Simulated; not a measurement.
Minus the highest occupied eigenvalue as an estimate of the ionisation energy, Am40+ to Am59+. The LB94 potential has the -1/r tail that LDA and GGA lack but no energy functional. All-electron calculation, Dirac Kohn-Sham, LB94 model potential, spin-unpolarised, spherical densities, finite nucleus; open shells fill j = l - 1/2 first; Fermi nuclear charge, rms radius 5.9048 fm. Program: a radial shooting solver on a logarithmic mesh with Libxc functionals.

species	configuration	HOMO	-e(HOMO) (eV)	<r> (bohr)	IE, NIST (eV)	kind
Am40+	[Kr] 4d10 4f9	4f7/2	1851.6	0.306	1820	theory
Am41+	[Kr] 4d10 4f8	4f7/2	1924.6	0.303	1900	theory
Am42+	[Kr] 4d10 4f7	4f7/2	1998.5	0.300	1980	theory
Am43+	[Kr] 4d10 4f6	4f5/2	2091.4	0.294	2070	theory
Am44+	[Kr] 4d10 4f5	4f5/2	2168.2	0.291	2160	theory
Am45+	[Kr] 4d10 4f4	4f5/2	2246.1	0.288	2240	theory
Am46+	[Kr] 4d10 4f3	4f5/2	2325.0	0.286	2320	theory
Am47+	[Kr] 4d10 4f2	4f5/2	2405.0	0.283	2410	theory
Am48+	[Kr] 4d10 4f1	4f5/2	2486.0	0.281	2480	theory
Am49+	[Kr] 4d10	4d5/2	2869.9	0.308	2874	theory
Am50+	[Kr] 4d9	4d5/2	2945.0	0.306	2946	theory
Am51+	[Kr] 4d8	4d5/2	3020.7	0.304	3021	theory
Am52+	[Kr] 4d7	4d5/2	3097.0	0.302	3101	theory
Am53+	[Kr] 4d6	4d5/2	3174.0	0.301	3178	theory
Am54+	[Kr] 4d5	4d5/2	3251.6	0.299	3251	theory
Am55+	[Kr] 4d4	4d3/2	3401.1	0.290	3402	theory
Am56+	[Kr] 4d3	4d3/2	3481.8	0.288	3479	theory
Am57+	[Kr] 4d2	4d3/2	3563.2	0.287	3563	theory
Am58+	[Kr] 4d1	4d3/2	3645.1	0.285	3641	theory
Am59+	[Kr]	4p3/2	3963.4	0.298	3956	theory

Reference values: NIST Atomic Spectra Database (exp. = measured, semi-emp. = semi-empirical, theory = theoretical value adopted there). Spin polarisation and multiplet splitting are left out.

Beside tabulated values, note that spin-unpolarised runs miss the spin-polarisation part of the exchange energy of open shells.

Timing: 20 timed runs behind this took 0.06 to 0.09 s of wall time each (median 0.08 s), on one thread (processor not recorded).
